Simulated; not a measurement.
This geometry of CH$_{4}$O$_{2}$SSi (9 atoms, charge 0, multiplicity 1) is a first-order saddle point.

Level of theory: RKS CAM-B3LYP-D4/6-31G.

```xyz
9
Properties=species:S:1:pos:R:3
O -1.805 0.813 0.495
C -0.892 1.061 -0.300
Si 0.612 -0.151 -0.422
O 0.035 -1.683 -0.893
S 1.598 -0.062 1.563
H -0.934 1.964 -0.933
H 1.632 0.220 -1.432
H -0.626 -2.220 -0.437
H 0.469 0.012 2.341
```

Question: Which two structures does it join? (They come from a converged band through this point; their orientation in space is the band's.)

Answer: No bond is made or broken. The dihedral H6–C2–Si3–O4 goes from -177 to -55°.

Initial state:

```xyz
9
Properties=species:S:1:pos:R:3
O -2.057 0.265 -0.366
C -0.976 0.847 -0.519
Si 0.640 -0.209 -0.363
O 0.013 -1.782 -0.167
S 1.855 0.547 1.326
H -0.946 1.932 -0.707
H 1.554 -0.131 -1.533
H -0.943 -1.901 -0.030
H 0.948 0.385 2.342
```

Final state:

```xyz
9
Properties=species:S:1:pos:R:3
O -1.121 1.436 1.098
C -0.809 1.120 -0.054
Si 0.608 -0.165 -0.403
O -0.002 -1.438 -1.364
S 1.261 -0.746 1.624
H -1.348 1.558 -0.911
H 1.701 0.423 -1.219
H -0.481 -2.218 -1.050
H 0.281 -0.016 2.262
```

Question: How far does it lie above each of them?

Answer: 1.0 kcal/mol above the first and 1.7 kcal/mol above the second. This is the barrier of this one path; another mechanism may lie lower. Limits of this set-up: no polarisation functions.

Run time: 2.3 min on 1 CPU thread of a shared host.
